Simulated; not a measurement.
Values are calculated unless marked as measured or tabulated.
Ionisation ladder of palladium, from Pd XXIII to Pd XLIII. Each ion is in the ground configuration listed by NIST, and IE = E(next ion) - E(this ion). Level of theory: non-relativistic Kohn-Sham, TPSS, spin-polarised, spherical densities, point nucleus; open shells are filled with parallel spins first (spin-orbit coupling, left out, can overturn this in heavy ions); meta-GGA in the generalised Kohn-Sham scheme; relativity is left out, which matters for an element this heavy (a radial shooting solver on a logarithmic mesh with Libxc functionals).

species	configuration	E (hartree)	IE, Delta-SCF (eV)	IE, NIST (eV)	kind	error (eV)
Pd XXIII	[Ar] 3d6	-4679.47074	1066.3	1065	theory	+1.3
Pd XXIV	[Ar] 3d5	-4640.28399	1152.5	1145	theory	+7.5
Pd XXV	[Ar] 3d4	-4597.93219	1221.6	1218	theory	+3.6
Pd XXVI	[Ar] 3d3	-4553.03996	1291.9	1290	theory	+1.9
Pd XXVII	[Ar] 3d2	-4505.56281	1363.4	1366	theory	-2.6
Pd XXVIII	[Ar] 3d1	-4455.45960	1435.8	1438	theory	-2.2
Pd XXIX	[Ar]	-4402.69500	1640.8	1644	semi-emp.	-3.2
Pd XXX	[Ne] 3s2 3p5	-4342.39631	1704.9	1706	semi-emp.	-1.3
Pd XXXI	[Ne] 3s2 3p4	-4279.74302	1768.0	1781	semi-emp.	-13.3
Pd XXXII	[Ne] 3s2 3p3	-4214.77147	1854.3	1869	semi-emp.	-14.7
Pd XXXIII	[Ne] 3s2 3p2	-4146.62784	1920.9	1962	semi-emp.	-41.1
Pd XXXIV	[Ne] 3s2 3p1	-4076.03580	1986.5	2016	semi-emp.	-29.5
Pd XXXV	[Ne] 3s2	-4003.03494	2122.0	2181	semi-emp.	-59.0
Pd XXXVI	[Ne] 3s1	-3925.05328	2193.1	2248.9	semi-emp.	-55.7
Pd XXXVII	[Ne]	-3844.45713	5269.2	5284	semi-emp.	-14.8
Pd XXXVIII	[He] 2s2 2p5	-3650.81633	5452.5	5475	semi-emp.	-22.5
Pd XXXIX	[He] 2s2 2p4	-3450.44138	5631.7	5683	semi-emp.	-51.3
Pd XL	[He] 2s2 2p3	-3243.47883	5883.3	5880	semi-emp.	+3.3
Pd XLI	[He] 2s2 2p2	-3027.27151	6075.1	6242	semi-emp.	-166.9
Pd XLII	[He] 2s2 2p1	-2804.01624	6262.6	6469	semi-emp.	-206.4
Pd XLIII	[He] 2s2	-2573.87131	6527.9	6759	semi-emp.	-231.1

Reference values: NIST Atomic Spectra Database (exp. = measured, semi-emp. = semi-empirical, theory = theoretical value adopted there). Errors are taken from the NIST values before rounding. The ionisation energy per charge of the ion left behind rises most, in proportion, at Pd XXXVII ([Ne]), from 60.920 to 142.41 eV. Against the entries that are not theoretical the mean signed error is -1.4 % and the largest -3.4 %. Relativity is left out here, which matters for elements this heavy. Open shells are spherical and high-spin; term and fine-structure splittings are not resolved.

Cost: 22 timed runs behind this needed 0.05 to 0.12 s of wall time each (median 0.09 s), on one thread (processor not recorded).
